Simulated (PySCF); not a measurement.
2-bromoethyl ethyl ether, C4H9BrO.
Geometry (GFN2-xTB, Å), atoms numbered from 1 in this order:
```xyz
15
C4H9BrO angstrom
C      2.1513    0.0980   -0.3988
C      1.0991   -0.9999   -0.2665
O     -0.1965   -0.6065   -0.6704
C     -0.8509    0.2692    0.2150
C     -2.2847    0.3942   -0.2699
Br    -3.2696    1.6120    0.8695
H      3.1352   -0.3246   -0.2161
H      1.9822    0.8975    0.3185
H      2.1267    0.5150   -1.4026
H      1.3475   -1.8326   -0.9291
H      1.0701   -1.3691    0.7697
H     -0.3733    1.2603    0.2258
H     -0.8287   -0.1339    1.2406
H     -2.7954   -0.5666   -0.2374
H     -2.3172    0.7948   -1.2817
```

The closed-shell SCF was solved with PySCF and density fitting under several settings on one GFN2-xTB geometry (grid level 2 and gas phase unless stated).

```json
{"settings": "PBE0/pcSseg-1", "basis functions": "171", "SCF cycles": "11", "E (Eh)": "-2806.3367", "HOMO (eV)": "-7.62", "LUMO (eV)": "0.21", "dipole (D)": "2.04"}
{"settings": "PBE0/def2-SVPD", "basis functions": "216", "SCF cycles": "11", "E (Eh)": "-2806.1772", "HOMO (eV)": "-7.71", "LUMO (eV)": "-0.12", "dipole (D)": "2.09"}
```

Task: Estimate the rows for these settings: (1) KT2/pcSseg-0; (2) OPBE/def2-SVP, energy threshold 1e-06 Eh; (3) PBE0/def2-SVPD, IEF-PCM water.

Result: 
```json
{"settings": "KT2/pcSseg-0", "basis functions": "88", "SCF cycles": "12", "E (Eh)": "-2817.3432", "HOMO (eV)": "-5.95", "LUMO (eV)": "-0.74", "dipole (D)": "2.09"}
{"settings": "OPBE/def2-SVP, energy threshold 1e-06 Eh", "basis functions": "147", "SCF cycles": "8", "E (Eh)": "-2807.3711", "HOMO (eV)": "-5.90", "LUMO (eV)": "-0.62", "dipole (D)": "1.91"}
{"settings": "PBE0/def2-SVPD, IEF-PCM water", "basis functions": "216", "SCF cycles": "10", "E (Eh)": "-2806.1839", "HOMO (eV)": "-7.59", "LUMO (eV)": "-0.15", "dipole (D)": "2.59"}
```

Task: Over all rows, what range does the HOMO–LUMO gap span?

Result: From 5.21 eV (KT2/pcSseg-0) to 7.83 eV (PBE0/pcSseg-1). The functional of the narrowest has no exact exchange, that of the widest 25 % exact exchange.

Task: And the dipole moment?

Result: From 1.91 D (OPBE/def2-SVP, energy threshold 1e-06 Eh) to 2.59 D (PBE0/def2-SVPD, IEF-PCM water); the largest is 1.36 times the smallest, and the median is 2.09 D.

Task: Compare two rows with the functional PBE0: PBE0/pcSseg-1 and PBE0/def2-SVPD. Which energy is lower, and by how much?

Result: PBE0/pcSseg-1 (171 functions) lies 0.1595 Eh or 100 kcal/mol below PBE0/def2-SVPD (216 functions). The smaller set gives the lower energy; the two sets aren't nested, so the variational bound doesn't order them by size.

Whole jobs, the steps after the SCF included, on Arm Neoverse V2, one thread, no GPU, shared host:

```tsv
settings	work after the SCF	wall time	peak memory
PBE0/pcSseg-1	shieldings, charges and field gradients	19 s	0.85 GiB
PBE0/def2-SVPD	6 singlets by full TDDFT, 2 Tamm–Dancoff triplets, polarisability	31 s	0.94 GiB
KT2/pcSseg-0	spin–spin couplings from 13 perturbed nuclei, spin–dipole term left out	9.2 s	0.60 GiB
OPBE/def2-SVP, energy threshold 1e-06 Eh	shieldings	15 s	0.73 GiB
PBE0/def2-SVPD, IEF-PCM water	3 singlets by full TDDFT, 5 Tamm–Dancoff triplets, polarisability	30 s	1.0 GiB
```

Cycle counts include a coarse-grid stage where the run had one. KT2 was designed for NMR shieldings or shifts; total energies of different functionals aren't comparable. The species at its GFN2-xTB geometry (one conformer only).
